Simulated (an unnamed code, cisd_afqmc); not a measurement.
System: AlH₂F, charge 0, singlet. AlH2F (SMILES [F][AlH2]).
B3LYP-D3(BJ)/def2-TZVP minimum from the unnamed code:
```
Al
F 1 1.6554
H 1 1.5699 2 116.96
H 1 1.5699 3 126.08 2 -180.00
```

Atomisation energy term by term, kcal/mol (programs: unnamed code, cisd_afqmc). UHF or UKS for unpaired electrons; spin-orbit terms are left out. Correlated methods leave the cores frozen. Rows without X2C or -DK are non-relativistic. AFQMC/CISD: phaseless, guided by CISD from CCSD amplitudes; bars are statistical, one sigma. Outlying blocks are dropped, and bars are widened where a walk drifts. Over all cases where full CI ran beside it in this data, AFQMC minus full CI had a median of +0.1 mEh and passed +0.4 mEh in a tenth of the cases. CBS(X,Y): correlation extrapolated as X^-3, Hartree-Fock from the larger set (Q,5: extrapolated as (X+1)exp(-9√X)). A bracket is a step between two methods taken in the basis named. 'core' is core correlation in cc-pwCVTZ (1s frozen past Ne), 'X2C' scalar relativity in cc-pVTZ-DK, both at CCSD(T). For partners of very few electrons the exact lower level stands in for a higher one.

| term | basis | kcal/mol |
|---|---|---|
| Hartree-Fock | CBS(cc-pV(Q+d)Z,cc-pV(5+d)Z) | 221.74 |
| CCSD correlation | CBS(cc-pV(Q+d)Z,cc-pV(5+d)Z) | 63.58 |
| (T) | CBS(cc-pV(Q+d)Z,cc-pV(5+d)Z) | 3.04 |
| CCSDT(Q) - CCSD(T) | cc-pV(Q+d)Z | -0.11 |
| CCSDTQ - CCSDT(Q) | cc-pV(D+d)Z | -0.03 |
| core correlation | cc-pwCVTZ | -0.80 |
| scalar relativity | X2C, cc-pVTZ-DK | -0.67 |
| minus zero-point energy | B3LYP-D3(BJ)/def2-TZVP, harmonic | -9.65 |
| sum: D0 |  | 277.1 |

The step beyond CCSD(T) by other levels: CCSDTQ in cc-pV(D+d)Z 0.17; AFQMC/CISD in cc-pV(D+d)Z 0.49 ± 0.21; CCSDT(Q) in cc-pV(D+d)Z 0.20; CCSDT(Q) in cc-pV(T+d)Z -0.09 kcal/mol.
